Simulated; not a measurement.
The selenium ion Se+, configuration [Ar] 3d10 4s2 4p(up 2, down 1) (spins set by hand, not the high-spin state). Method: scalar-relativistic Kohn-Sham, PBEsol, spin-polarised, spherical densities, finite nucleus; Fermi nuclear charge, rms radius 4.14 fm; computed with a radial shooting solver on a logarithmic mesh with Libxc functionals.

Unscreened Slater integrals over Kohn-Sham orbitals (hartree). They are taken over the spin-up orbitals.

F0(4p,4p): 0.42861
F2(4p,4p): 0.22399
F0(4p,4s): 0.46602
G1(4p,4s): 0.30671
F0(4p,3d): 0.55951
F2(4p,3d): 0.11164
G1(4p,3d): 0.038436
G3(4p,3d): 0.034594
F0(4s,4s): 0.51677
F0(4s,3d): 0.65968
G2(4s,3d): 0.058320
F0(3d,3d): 1.4598
F2(3d,3d): 0.69201
F4(3d,3d): 0.43391

Derived for the open shells (J is the average intra-shell exchange parameter used in DFT+U). 4p: J = F2/5 = 0.04480 hartree.

The run behind this took 0.16 s on one thread of Arm Neoverse V2. The host was shared, so the time is rough.
